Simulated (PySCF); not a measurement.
# Continuum solvent and chemical shifts

Molfile (atoms numbered from 1):
```
C5H5NO
     RDKit          3D

 12 12  0  0  0  0  0  0  0  0999 V2000
    2.0711    0.5606   -0.3363 O   0  0  0  0  0  0  0  0  0  0  0  0
    0.8206    0.1165   -0.1113 C   0  0  0  0  0  0  0  0  0  0  0  0
   -0.2602    0.9483   -0.4118 C   0  0  0  0  0  0  0  0  0  0  0  0
   -1.5437    0.4729   -0.1726 C   0  0  0  0  0  0  0  0  0  0  0  0
   -1.7070   -0.8094    0.3554 C   0  0  0  0  0  0  0  0  0  0  0  0
   -0.6792   -1.6023    0.6418 N   0  0  0  0  0  0  0  0  0  0  0  0
    0.5473   -1.1531    0.4152 C   0  0  0  0  0  0  0  0  0  0  0  0
    2.7028   -0.1215   -0.0819 H   0  0  0  0  0  0  0  0  0  0  0  0
   -0.0746    1.9426   -0.8233 H   0  0  0  0  0  0  0  0  0  0  0  0
   -2.4149    1.0930   -0.3945 H   0  0  0  0  0  0  0  0  0  0  0  0
   -2.7079   -1.2076    0.5529 H   0  0  0  0  0  0  0  0  0  0  0  0
    1.3809   -1.8275    0.6598 H   0  0  0  0  0  0  0  0  0  0  0  0
  1  2  1  0
  2  3  1  0
  3  4  2  0
  4  5  1  0
  5  6  2  0
  6  7  1  0
  7  2  2  0
  1  8  1  0
  3  9  1  0
  4 10  1  0
  5 11  1  0
  7 12  1  0
M  END
```

GIAO PBE0/pcSseg-1 in PySCF 2.14 on one PBE0-D3(BJ)/def2-SVP conformer, non-relativistic, equivalent nuclei averaged. Solvents enter as an IEF-PCM continuum (chloroform with ε = 4.7, water with ε = 78.4) around the gas-phase geometry. Shifts are referred to TMS computed in the same medium.

Gas phase, δ in ppm: C2 157.4, C5 147.0, C7 139.7, C4 129.3, C3 125.5, H11 8.33, H12 8.12, H9 7.24, H10 7.16, H8 3.85. Dipole moment 1.36 D.

**Question.** How does each δ change in the continuum?

**Answer.** 
```csv
atoms,environment,"Δδ, chloroform","Δδ, water"
C2,aromatic carbon bearing oxygen,+1.7,+2.4
C5,aromatic CH next to a ring nitrogen,+0.5,+0.6
C7,aromatic CH next to a ring nitrogen,+1.5,+2.3
C4,aromatic CH,+1.9,+2.7
C3,aromatic CH,+2.1,+2.9
H11,hydrogen on an aromatic CH next to a ring nitrogen,0.00,-0.01
H12,hydrogen on an aromatic CH next to a ring nitrogen,+0.14,+0.21
H9,hydrogen on an aromatic CH,+0.20,+0.28
H10,hydrogen on an aromatic CH,+0.25,+0.36
H8,hydrogen on a phenol-type oxygen,+0.86,+1.23
```

Changes are relative to the gas phase. The dipole moment becomes 1.75 D in chloroform, 1.93 D in water.

**Question.** Which nuclei move most (in ppm), and what does the model miss?

**Answer.** C3 (aromatic CH, +2.9 ppm) in water. A continuum only polarises the solute; specific hydrogen bonds, the anisotropy of aromatic solvents and changes of geometry or conformer are outside it.

Cost: 3 timed runs behind this (PBE0/pcSseg-1 NMR shielding; inputs of 12 atoms) took 13 to 42 s of wall time each, on one thread (processor not recorded).
